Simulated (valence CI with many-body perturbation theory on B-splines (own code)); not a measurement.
# Valence orbitals of Lr98+

Level of theory: valence CI with perturbative core correlation (CI+MBPT): three valence electrons over a frozen Dirac-Fock core [He], radial functions for each j: 11 s, 11 p, 9 d, 7 f, 5 g, 2 h, 1 i, with the one-electron correlation potential Σ1 (screened to all orders), the two-electron term Σ2, the three-electron term Σ3, Breit, model QED; selected single and double excitations, second order for the rest (own B-spline code, finite nucleus).

The last digits are not significant, and no measured levels were compared; by estimate large intervals hold to a few tenths of a per cent, small ones and those within an open d or f shell to about a per cent.

These are the spectroscopic orbitals of the CI (the correlating ones are not listed), shaped by the core and the other valence electrons. h is the expectation value of the core's Dirac-Fock operator, without the valence repulsion; Σ1 is computed up to l = 3 at one energy for each symmetry, that of its lowest orbital but kept below the first core excitation, so for empty shells it is not the orbital's own correlation shift; Breit and QED include the response of the core.

| Orbital | h (hartree) | Σ1 (cm⁻¹) | Breit (cm⁻¹) | QED (cm⁻¹) | ⟨r⟩ (bohr) |
| --- | --- | --- | --- | --- | --- |
| 2s1/2 | -1611.3 | -2319 | 426615 | 608910 | 0.04567 |
| 3s1/2 | -680.4 | -639 | 114419 | 172680 | 0.1106 |
| 4s1/2 | -368.91 | -255 | 43801 | 69323 | 0.2062 |
| 5s1/2 | -230.21 | -126 | 21455 | 34284 | 0.3320 |
| 2p1/2 | -1599.2 | -8273 | 883649 | 114296 | 0.03605 |
| 3p1/2 | -677.25 | -2035 | 221867 | 24421 | 0.1015 |
| 4p1/2 | -367.68 | -792 | 81950 | 9345 | 0.1974 |
| 5p1/2 | -229.62 | -387 | 39793 | 4542 | 0.3235 |
| 2p3/2 | -1324.1 | -2492 | 185436 | 111302 | 0.04704 |
| 3p3/2 | -595.18 | -640 | 55749 | 29827 | 0.1176 |
| 4p3/2 | -333.65 | -256 | 33933 | 12114 | 0.2190 |
| 5p3/2 | -212.48 | -128 | 17182 | 6074 | 0.3506 |
| 3d3/2 | -594.3 | -270 | 6821 | 1852 | 0.09806 |
| 4d3/2 | -333.28 | -123 | 3828 | 1454 | 0.1996 |
| 5d3/2 | -212.29 | -64.6 | 1732 | 877 | 0.3316 |
| 3d5/2 | -575.41 | -185 | 1960 | 9015 | 0.1030 |
| 4d5/2 | -325.22 | -82.9 | 1118 | 4373 | 0.2057 |
| 5d5/2 | -208.15 | -43.4 | 535 | 2356 | 0.3389 |
| 4f5/2 | -325.17 | -18.2 | 38.6 | -897 | 0.1758 |
| 5f5/2 | -208.13 | -10.6 | 32.3 | -412 | 0.3092 |
| 4f7/2 | -321.41 | -15.6 | 11.9 | 937 | 0.1791 |
| 5f7/2 | -206.19 | -9.0 | 10.0 | 526 | 0.3129 |
| 5g7/2 | -206.19 |  | 0.2 | -312 | 0.2726 |
| 5g9/2 | -205.06 |  | 0.0 | 249 | 0.2751 |

Among the shells of the start configuration 2s2 2p1, Σ1 is largest in size for 2p1/2, where it is 0.0024 % of h.

Lowest root of each symmetry, sizes in configuration state functions:

```json
{"J": "1/2", "Parity": "even", "Roots": "17", "Reference": "50", "Variational": "9757", "Second order": "5556", "Change by selected CI (cm⁻¹)": "-36296", "Change by second order (cm⁻¹)": "0"}
{"J": "3/2", "Parity": "even", "Roots": "19", "Reference": "70", "Variational": "16750", "Second order": "13676", "Change by selected CI (cm⁻¹)": "-19306", "Change by second order (cm⁻¹)": "-1"}
{"J": "5/2", "Parity": "even", "Roots": "14", "Reference": "66", "Variational": "18601", "Second order": "21240", "Change by selected CI (cm⁻¹)": "-21360", "Change by second order (cm⁻¹)": "-1"}
{"J": "7/2", "Parity": "even", "Roots": "5", "Reference": "41", "Variational": "12925", "Second order": "16878", "Change by selected CI (cm⁻¹)": "-12628", "Change by second order (cm⁻¹)": "-2"}
{"J": "9/2", "Parity": "even", "Roots": "2", "Reference": "23", "Variational": "8706", "Second order": "8420", "Change by selected CI (cm⁻¹)": "-12685", "Change by second order (cm⁻¹)": "-2"}
{"J": "1/2", "Parity": "odd", "Roots": "15", "Reference": "48", "Variational": "9627", "Second order": "5653", "Change by selected CI (cm⁻¹)": "-32764", "Change by second order (cm⁻¹)": "0"}
{"J": "3/2", "Parity": "odd", "Roots": "20", "Reference": "72", "Variational": "17965", "Second order": "12490", "Change by selected CI (cm⁻¹)": "-23329", "Change by second order (cm⁻¹)": "0"}
{"J": "5/2", "Parity": "odd", "Roots": "11", "Reference": "62", "Variational": "17804", "Second order": "18122", "Change by selected CI (cm⁻¹)": "-20798", "Change by second order (cm⁻¹)": "-2"}
{"J": "7/2", "Parity": "odd", "Roots": "4", "Reference": "43", "Variational": "11556", "Second order": "18295", "Change by selected CI (cm⁻¹)": "-15407", "Change by second order (cm⁻¹)": "-2"}
{"J": "9/2", "Parity": "odd", "Roots": "1", "Reference": "20", "Variational": "5607", "Second order": "5342", "Change by selected CI (cm⁻¹)": "-8775", "Change by second order (cm⁻¹)": "-3"}
```

Cost: the run behind this took 1.8 min of wall time on one thread of Arm Neoverse V1. The host was shared with other jobs, which can slow a run.
